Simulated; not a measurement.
Values are calculated unless marked as measured or tabulated.
All-electron atom: V V in [Ar] 3d1.

Level of theory: Dirac Kohn-Sham, PW91, spin-unpolarised, spherical densities, finite nucleus; open shells are shared between the two j in proportion to 2j + 1; Fermi nuclear charge, rms radius 3.6002 fm (a radial shooting solver on a logarithmic mesh with Libxc functionals).

Energy parts (eV):
total: -25734.516
kinetic: 26014.186
electron-nucleus: -60236.530
Hartree: 9682.499
exchange-correlation: -1194.671

Orbitals (lengths in bohr, moments of r in powers of bohr; r(max) is where P^2 peaks):
| orbital | occ. | eigenvalue (eV) | <r^2> | r(max) |
|---|---|---|---|---|
| 1s1/2 | 2 | -5420.900 | 0.005937 | 0.04349 |
| 2s1/2 | 2 | -659.7785 | 0.1122 | 0.2557 |
| 2p1/2 | 2 | -565.0952 | 0.09135 | 0.2065 |
| 2p3/2 | 4 | -557.9947 | 0.09308 | 0.2088 |
| 3s1/2 | 2 | -123.3142 | 0.9757 | 0.8101 |
| 3p1/2 | 2 | -97.1024 | 1.083 | 0.8248 |
| 3p3/2 | 4 | -96.1866 | 1.099 | 0.8309 |
| 3d3/2 | 0.4 | -55.3747 | 1.423 | 0.8166 |
| 3d5/2 | 0.6 | -55.2758 | 1.428 | 0.8182 |

The highest occupied level is 3d5/2 at -55.276 eV. Summed over all electrons, <r^2> = 10.73 bohr^2, which gives a Langevin (diamagnetic) susceptibility term of -8.5 x 10^-6 cm^3/mol.

Run time: the run behind this took 0.09 s of wall time on one thread of Intel Xeon Platinum 8375C. The host was shared, so the time is rough.
